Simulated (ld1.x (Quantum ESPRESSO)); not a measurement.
**Building the ultrasoft potential for chlorine (PBE, non-relativistic).**

| Item | Value |
| --- | --- |
| Element | chlorine |
| Generator | ld1.x (Quantum ESPRESSO) 7.5 |
| Type | ultrasoft |
| Functional | PBE |
| Relativity | non-relativistic |
| Frozen core | [Ne] |
| Valence charge | 7 |
| Reference configuration | 3s2 3p5 |
| Partial waves | 3s (bound): rcut 1.05, rcutus 1.15 bohr; 3s channel at 1.1 Ry: rcut 1.05, rcutus 1.15 bohr; 3p (bound): rcut 0.95, rcutus 1.25 bohr; 3p channel at 0.55 Ry: rcut 0.95, rcutus 1.25 bohr; 3d channel at 0.05 Ry: rc 1.05 bohr |
| Local potential | the d channel |
| Core correction | a·sin(br)/r model core inside 0.90 bohr |
| Augmentation charge | PSQ, radius 0.80 bohr |

All-electron outer shells of the reference configuration (PBE, non-relativistic, ld1.x):

```
shell  level (eV)  outermost node (bohr)  outermost maximum (bohr)
   2p     -191.57                      –                      0.30
   3s      -20.53                   0.56                      1.29
   3p       -8.61                   0.53                      1.43
```

Calculated quality:

```json
{
 "Cutoffs needed": "30 Ry and 60 Ry (the cutoffs (Ry, on a coarse ladder) from which the occupation-weighted sum of valence levels, in a spherical-Bessel basis at the reference potential, stays within 10 and 1 mRy of its value at 400 Ry)",
 "Ghost test": "ghost state, extra bound levels that the all-electron valence spectrum of the same l lacks: s at -68.7 eV; a true bound ghost makes a file unfit for plane-wave use (spherical-Bessel basis up to 400 Ry, 20 bohr box)",
 "Configuration tests": "test run stopped at test 5 of 7 (negative rho)",
 "Lowest eigenvalue of the overlap operator": "0.52 (s channel)",
 "Density cutoff estimated by the generator": "386 Ry"
}
```

Generation and tests took about 0.62 s on one core of a shared server CPU.
